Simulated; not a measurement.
Problem. The fermium ion Fm87+, configuration [Ne] 3s2 3p1. All-electron calculation, scalar-relativistic Kohn-Sham, PBEsol, spin-polarised, spherical densities, finite nucleus; open shells are filled with parallel spins first (spin-orbit coupling, left out, can overturn this in heavy ions); Fermi nuclear charge, rms radius 5.89 fm (estimated from 0.836 A^(1/3) + 0.57 fm). Program: a radial shooting solver on a logarithmic mesh with Libxc functionals. Some entries of the table are withheld. Estimate them.

orbital  occ.  eigenvalue (eV)  r(max) (bohr)
1s up       1        -151580.1       0.006920
1s down     1        -151574.0       0.006920
2s up       1        -36202.29        0.04204
2s down     1        -36197.46        0.04204
2p up       3        -30827.28        0.03677
2p down     3        -30820.82        0.03678
3s up       1              (1)         0.1154
3s down     1              (2)         0.1154
3p up       1        -13104.53            (3)
3p down     0        -13081.62            (4)

Solution. 
(1) 3s up eigenvalue (eV): -14645.79
(2) 3s down eigenvalue (eV): -14622.61
(3) 3p up r(max) (bohr): 0.1183
(4) 3p down r(max) (bohr): 0.1183

Run time: the run behind this took 0.11 s of wall time on one thread (processor not recorded).
